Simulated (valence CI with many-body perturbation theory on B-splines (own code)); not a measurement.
Hs XLIV in brief

Level of theory: relativistic CI+MBPT: five valence electrons over a frozen Dirac-Fock core [Kr] 4d10 4f14, radial functions for each j: 11 s, 11 p, 10 d, 8 f, 5 g, 2 h, with the one-electron correlation potential Σ1, the two-electron term Σ2, the three-electron term Σ3, Breit, model QED; selected CI, second order for the rest, scaled by the run's own slope (own B-spline code, finite nucleus).

The last digits are not significant, and no measured levels were compared; by estimate large intervals hold to a few tenths of a per cent, small ones and those within an open d or f shell to about a per cent. The list stops below the first excitations out of the core. The start configuration was taken from a lighter ion of the sequence.

Levels are named by their leading jj configuration (3d3/2^4 stands for four electrons in 3d with j = 3/2), which in mixed levels can hold well under half, so a name can repeat and another be missing.

Rates and lifetimes use the calculated energies. Strong lines usually hold to 10 to 20 %, long lifetimes can be off by a factor of two.

Question: What is the ground level?

Answer: (5s^2 5p1/2^2 5p3/2) J=3/2, composition 49 % 5s²5p³ ²P° + 27 % 5s²5p³ ²D° + 24 % 5s²5p³ ⁴S°, g = 1.341.

Question: What is the ionisation energy?

Answer: 1710.4 eV.

Question: How well does LS coupling describe the low levels?

Answer: Among the lowest 9 levels the leading LS term, summed over configurations, holds 63 % on average. For single configurations the figures are 62 % in LS and 98 % in jj coupling. Terms mix most in the J = 5/2 level at 1596200 cm⁻¹, where the leading one holds 35 %.

Question: Where does the other parity begin?

Answer: At (5s^2 5p1/2^2 5d3/2) J=3/2, 1261200 cm⁻¹.

Question: Name the longest-lived excited levels whose lifetime is computed, and their main decay.

Answer: (5s^2 5p1/2 5p3/2^2) J=5/2 at 1673600 cm⁻¹ lives 25.4 ns, mostly by E2 to (5s^2 5p1/2^2 5p3/2) J=3/2; (5s^2 5p1/2 5p3/2^2) J=1/2 at 1720000 cm⁻¹ lives 16.7 ns, mostly by M1 to (5s^2 5p1/2^2 5p3/2) J=3/2; (5s^2 5p1/2 5p3/2^2) J=3/2 at 1639900 cm⁻¹ lives 12.9 ns, mostly by M1 to (5s^2 5p1/2^2 5p3/2) J=3/2.

Question: Among levels below 2699300 cm⁻¹, which E1 lines absorb most strongly from the ground level?

Answer: to (5s 5p1/2^2 5p3/2^2) J=3/2 at 3.873 nm, f = 0.602; to (5s^2 5p1/2^2 5d5/2) J=5/2 at 6.265 nm, f = 0.578; to (5s 5p1/2^2 5p3/2^2) J=5/2 at 4.041 nm, f = 0.199.

The calculation behind this took 1.8 min of wall time on one thread of Arm Neoverse V2. The host was shared with other jobs, which can slow a run.
